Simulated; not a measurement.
Values are calculated unless marked as measured or tabulated.
Ts VII, configuration [Rn] 5f14 6d10 7s1 (not the ground configuration). Code: a radial shooting solver on a logarithmic mesh with Libxc functionals. Model: scalar-relativistic Kohn-Sham, LDA (Slater exchange, Perdew-Wang correlation), spin-polarised, spherical densities, finite nucleus; open shells are filled with parallel spins first (spin-orbit coupling, left out, can overturn this in heavy ions); Fermi nuclear charge, rms radius 6.13 fm (estimated from 0.836 A^(1/3) + 0.57 fm).

Normalised radial functions P(r) = r R(r), r in bohr:

r           5f up  6p down  6d down
0.001224   0.0000   0.0112   0.0001
0.001425   0.0000   0.0140   0.0001
0.001646   0.0000   0.0173   0.0002
0.001916   0.0000   0.0215   0.0002
0.002231   0.0000   0.0268   0.0004
0.002576   0.0000   0.0329   0.0005
0.002999   0.0000   0.0408   0.0008
0.003492   0.0000   0.0504   0.0011
0.004033   0.0000   0.0613   0.0016
0.004695   0.0001   0.0751   0.0024
0.005465   0.0001   0.0914   0.0034
0.006362   0.0002   0.1103   0.0050
0.007348   0.0003   0.1308   0.0071
0.008554   0.0005   0.1548   0.0103
0.009958   0.0008   0.1808   0.0148
0.0115     0.0013   0.2061   0.0208
0.01339    0.0023   0.2318   0.0294
0.01559    0.0038   0.2539   0.0411
0.018      0.0062   0.2681   0.0558
0.02096    0.0102   0.2715   0.0760
0.0244     0.0167   0.2579   0.1015
0.0284     0.0270   0.2222   0.1327
0.0328     0.0419   0.1642   0.1668
0.03818    0.0654   0.0766   0.2058
0.04445    0.1001  -0.0339   0.2439
0.05134    0.1467  -0.1493   0.2733
0.05976    0.2136  -0.2637   0.2890
0.06958    0.3015  -0.3439   0.2785
0.08035    0.4041  -0.3618   0.2353
0.09354    0.5282  -0.2973   0.1487
0.1089     0.6567  -0.1422   0.0226
0.1268     0.7688   0.0793  -0.1276
0.1464     0.8333   0.2985  -0.2650
0.1704     0.8248   0.4627  -0.3654
0.1984     0.7072   0.4808  -0.3789
0.2292     0.4798   0.3264  -0.2878
0.2668     0.1247   0.0096  -0.0872
0.3106    -0.3102  -0.3621   0.1751
0.3587    -0.7345  -0.6276   0.4074
0.4176    -1.1166  -0.6847   0.5478
0.4861    -1.3606  -0.4568   0.5151
0.5659    -1.4284  -0.0013   0.2966
0.6535    -1.3373   0.5051  -0.0369
0.7608    -1.1210   0.9534  -0.4334
0.8857    -0.8458   1.1918  -0.7757
1.023     -0.5877   1.1938  -0.9803
1.191     -0.3599   1.0101  -1.0400
1.386     -0.1964   0.7331  -0.9549
1.601     -0.0985   0.4717  -0.7841
1.864     -0.0414   0.2548  -0.5653
2.17      -0.0148   0.1165  -0.3585
2.526     -0.0044   0.0441  -0.1973
2.917     -0.0011   0.0145  -0.0967
3.396     -0.0002   0.0035  -0.0381
3.954     0.0000   0.0006  -0.0122
4.566     0.0000   0.0001  -0.0033
5.316     0.0000   0.0000  -0.0006

5f up: eigenvalue -205.83 eV, 1 radial node at r = 0.279 bohr, <r> = 0.625 bohr, 90 % of the charge inside 0.930 bohr. 6p down: eigenvalue -168.05 eV, 4 radial nodes at r = 0.0425, 0.120, 0.268, 0.566 bohr, <r> = 1.02 bohr, 90 % of the charge inside 1.44 bohr. 6d down: eigenvalue -94.604 eV, 3 radial nodes at r = 0.112, 0.281, 0.644 bohr, <r> = 1.30 bohr, 90 % of the charge inside 1.87 bohr.

Time and hardware: the calculation behind this needed 0.31 s (wall time) on one thread (processor not recorded).
